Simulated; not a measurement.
The numbers below are computed, except where a source is named.
Species: K4+. Configuration: [Ne] 3s2 3p3.

Code: a radial shooting solver on a logarithmic mesh with Libxc functionals. Model: scalar-relativistic Kohn-Sham, r2SCAN, spin-polarised, spherical densities, finite nucleus; open shells are filled with parallel spins first; meta-GGA in the generalised Kohn-Sham scheme; Fermi nuclear charge, rms radius 3.4349 fm.

Energy parts (Ry):
| part | energy |
|---|---|
| total | -1194.08139 |
| kinetic | 1201.57998 |
| electron-nucleus | -2774.81414 |
| Hartree | 442.92438 |
| exchange-correlation | -63.77160 |

Orbitals (lengths in bohr, moments of r in powers of bohr; r(90%) holds 90 % of the orbital's charge):
1s up: occ. 1; eigenvalue (Ry) -264.9860; r(90%) 0.145
1s down: occ. 1; eigenvalue (Ry) -264.8884; r(90%) 0.145
2s up: occ. 1; eigenvalue (Ry) -31.08737; r(90%) 0.600
2s down: occ. 1; eigenvalue (Ry) -31.03736; r(90%) 0.600
2p up: occ. 3; eigenvalue (Ry) -25.57832; r(90%) 0.575
2p down: occ. 3; eigenvalue (Ry) -25.47286; r(90%) 0.575
3s up: occ. 1; eigenvalue (Ry) -6.86398; r(90%) 1.72
3s down: occ. 1; eigenvalue (Ry) -6.33927; r(90%) 1.75
3p up: occ. 3; eigenvalue (Ry) -5.45910; r(90%) 1.85
3p down: occ. 0; eigenvalue (Ry) -4.96146; r(90%) 1.89
3d up: occ. 0; eigenvalue (Ry) -3.38803; r(90%) 2.13
3d down: occ. 0; eigenvalue (Ry) -2.95136; r(90%) 2.17
4s up: occ. 0; eigenvalue (Ry) -2.26207; r(90%) 3.93

The highest occupied level is 3p up at -74.275 eV. The electron density at the nucleus is 5217 e/bohr^3 (large components only). For comparison, the ionisation energy in NIST's Atomic Spectra Database is 82.7 eV (semi-empirical). In exact Kohn-Sham theory the highest level is minus the ionisation energy, but local and semilocal functionals leave it too shallow, through self-interaction and a potential that decays too fast; potentials with the right tail come closer. The spin density at the nucleus is 0.337 e/bohr^3 (1s -1.140, 2s 0.816, 3s 0.661).

The calculation behind this took 0.17 s on one thread (processor not recorded).
